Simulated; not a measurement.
Reactions of `[AlH2][NH][SiH2][GeH3]`.

Computed with an electronic-structure code on PBE0-D4/def2-TZVP structures; ΔE is electronic, products minus reactants. CCSD(T)/CBS adds triple-zeta CCSD(T) − MP2 to the extrapolated MP2 energy (def2 sets, frozen cores). This one scheme is used for every species. Functionals use def2-TZVPP. def2 core potentials past Kr. For Br, Ge, In, Te outer-core shells are correlated without core-valence functions, which leaves a few kJ/mol of doubt a bond. Scalar relativity is left out up to krypton. Each species was taken in one conformer, which may not be the lowest. Close contacts that the SMILES don't draw, and that count in the energies: Al···F 2.01 Å in `FC[SiH2][NH][AlH2]`.

```tsv
reaction	CCSD/CBS(def2) (kJ/mol)	PBE-D4 (kJ/mol)	PBE0-D4 (kJ/mol)	HF/CBS(def2) (kJ/mol)	CCSD(T)/CBS(def2) (kJ/mol)
`[AlH2][NH][SiH2][GeH3]` + `CCF` → `F[SiH2][GeH3]` + `CC[NH][AlH2]`	-75	-69	-68	-72	-75
`[AlH2][NH][SiH2][GeH3]` + `NC(O)O` → `N[CH](O)[GeH3]` + `O[SiH2][NH][AlH2]`	-72	-50	-52	-70	-71
`[AlH2][NH][SiH2][GeH3]` + `[SiH3]Cl` → `Cl[SiH2][SiH2][GeH3]` + `[NH2][AlH2]`	44	22	28	61	42
`[AlH2][NH][SiH2][GeH3]` + `NBCF` → `FC[SiH2][NH][AlH2]` + `N[BH][GeH3]`	18	29	27	27	16
`[AlH2][NH][SiH2][GeH3]` + `S[SiH2]Cl` → `Cl[SiH2][S][GeH3]` + `[AlH2][NH][SiH3]`	-33	-23	-28	-44	-34
`[AlH2][NH][SiH2][GeH3]` + `BO` → `BO[SiH2][GeH3]` + `[NH2][AlH2]`	-29	-21	-22	-38	-27
`[AlH2][NH][SiH2][GeH3]` + `[CH3][In]([NH2])[Br]` → `[AlH2][NH][SiH2]Br` + `[CH3][In]([NH2])[GeH3]`	-2	1	2	8	-2
`[AlH2][NH][SiH2][GeH3]` + H₂Te → `[GeH3][TeH]` + `[AlH2][NH][SiH3]`	-52	-42	-46	-66	-51
`[AlH2][NH][SiH2][GeH3]` + `C=N` → `C=[N][AlH2]` + `N[SiH2][GeH3]`	31	23	26	25	32
`[AlH2][NH][SiH2][GeH3]` + `CCN[SiH2]Cl` → `CC[N]([GeH3])[SiH2]Cl` + `[AlH2][NH][SiH3]`	6	22	19	2	4
```

Largest T1 diagnostic: 0.015, for `C=[N][AlH2]`.

Wall-clock times of runs on species here (3 to 16 atoms): PBE-D4/def2-TZVPP single point (28 runs), 0.3 to 3.9 s each on 2 to 4 threads, plus one NVIDIA H100 GPU for 2 of the runs; PBE0-D4/def2-TZVP vibrational analysis (24 runs), 1.5 s to 3.7 min each on 2 to 4 threads, plus one NVIDIA H100 GPU for 2 of the runs. They ran on various AMD EPYC, Arm Neoverse and Intel Xeon processors (where recorded). Some hosts and some GPUs were shared, and the program was a development build.
